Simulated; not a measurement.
A set of 12 reactions (group exchange), with CCSD(T)/CBS values in kJ/mol:

```json
{"reaction": "`CC[SiH](F)F` + `O[SiH](O)O` → `O[SiH](O)[SiH](F)F` + `CCO`", "ΔE": "241.3"}
{"reaction": "`CC[SiH](F)F` + `[SiH]Cl` → `C[Si]Cl` + `C[SiH](F)F`", "ΔE": "-66.6"}
{"reaction": "`CC[SiH](F)F` + SiH₄ → `CC[SiH](F)[SiH3]` + H–F", "ΔE": "164.5"}
{"reaction": "`CC[SiH](F)F` + `N=CI` → `CC[SiH](F)I` + `N=CF`", "ΔE": "61.2"}
{"reaction": "`C[NH][Ti]([F])([F])[F]` + `NCS` → `[F][Ti]([F])([F])[SH]` + `CNCN`", "ΔE": "-5.3"}
{"reaction": "`C[NH][Ti]([F])([F])[F]` + `OC1(O)C=N1` → `[OH][Ti]([F])([F])[F]` + `CNC1(O)C=N1`", "ΔE": "-52.7"}
{"reaction": "`CC[SiH](F)F` + `C#C[SiH3]` → `F[SiH](F)C#C[SiH3]` + `CC`", "ΔE": "-36.5"}
{"reaction": "`CC[SiH](F)F` + `C#COC(C)O` → `CC[SiH](O)F` + `C#COC(C)F`", "ΔE": "53.7"}
{"reaction": "`CC[SiH](F)F` + `C=CC[O][AlH2]` → `F[SiH](F)C[O][AlH2]` + `C=CCC`", "ΔE": "22.1"}
{"reaction": "`CC[SiH](F)F` + `CC#C[O][GeH3]` → `F[SiH](F)[O][GeH3]` + `CC#CCC`", "ΔE": "-210.1"}
{"reaction": "`Cc1cccc(C)c1` + `FCBCl` → `CB(Cl)CF` + `Cc1ccccc1`", "ΔE": "-50.4"}
{"reaction": "`CC[SiH](F)F` + `[AlH3]` → `CC[SiH](F)[AlH2]` + H–F", "ΔE": "167.4"}
```

Gas-phase electronic energies from the program, PBE0-D4/def2-TZVP geometries. CCSD(T)/CBS adds triple-zeta CCSD(T) − MP2 to the extrapolated MP2 energy (def2 sets, frozen cores). This one scheme is used for every species. DFT in def2-TZVPP. B3LYP here is the variant with VWN-RPA as its local correlation; programs differ in this. Elements past krypton have def2 core potentials. For Ge, I, Ti outer-core shells are correlated without core-valence functions, which leaves a few kJ/mol of doubt a bond. Scalar relativity is left out up to krypton. Each species was taken in one conformer, which may not be the lowest.

Question: Give the mean, mean absolute and largest difference (level minus CCSD(T)/CBS, kJ/mol) for: ωB97X-V, ωB97M-V, B2PLYP, PBE, r2SCAN, PBE0, B3LYP, HF/def2-TZVPP, MP2/def2-TZVPP, SCS-MP2/def2-TZVPP, CCSD/def2-TZVPP, HF/def2-QZVPP, MP2/def2-QZVPP, MP2/CBS(def2). (An estimate is asked.)

Answer: Computed: 
| level | mean | mean absolute | largest |
| --- | --- | --- | --- |
| ωB97X-V | -1.1 | 5.5 | 13.3 |
| ωB97M-V | 0.6 | 5.3 | 11.0 |
| B2PLYP | 0.7 | 4.2 | 11.3 |
| PBE | -5.5 | 11.0 | 31.0 |
| r2SCAN | -1.4 | 5.2 | 13.9 |
| PBE0 | -4.3 | 7.8 | 20.3 |
| B3LYP | 0.0 | 5.4 | -14.3 |
| HF/def2-TZVPP | 2.6 | 9.7 | 33.1 |
| MP2/def2-TZVPP | 1.2 | 4.3 | 12.3 |
| SCS-MP2/def2-TZVPP | 2.2 | 4.9 | 13.1 |
| CCSD/def2-TZVPP | 0.8 | 2.5 | 7.0 |
| HF/def2-QZVPP | 3.0 | 10.0 | 35.3 |
| MP2/def2-QZVPP | 1.3 | 4.2 | 13.1 |
| MP2/CBS(def2) | 1.1 | 3.6 | 13.2 |

The largest T1 diagnostic in the set is 0.025, for `[F][Ti]([F])([F])[SH]` (customary mark 0.02).

CCSD(T)/CBS is a level of theory with its own doubt, and the functionals carry their triple-zeta basis error, so these figures describe this set and don't rank the functionals.

Wall times of runs on species here (2 to 18 atoms): PBE0-D4/def2-TZVPP single point (38 runs), 0.15 to 17 s each on 2 to 4 threads, plus one NVIDIA H100 GPU for 2 of the runs; wB97M-V/def2-TZVPP single point (38 runs), 0.55 to 33 s each on 2 to 4 threads, plus one NVIDIA H100 GPU for 2 of the runs; MP2/def2-QZVPP single point (32 runs), 2.8 to 51 s each on 2 to 4 threads, plus one NVIDIA H100 GPU for 4 of the runs; PBE0-D4/def2-TZVP vibrational analysis (29 runs), 1.2 s to 6.3 min each on 2 to 4 threads, plus one NVIDIA H100 GPU for one of the runs. They ran on various AMD EPYC, Arm Neoverse and Intel Xeon processors (where recorded). Some hosts and some GPUs were shared with other jobs. The program was a development build.
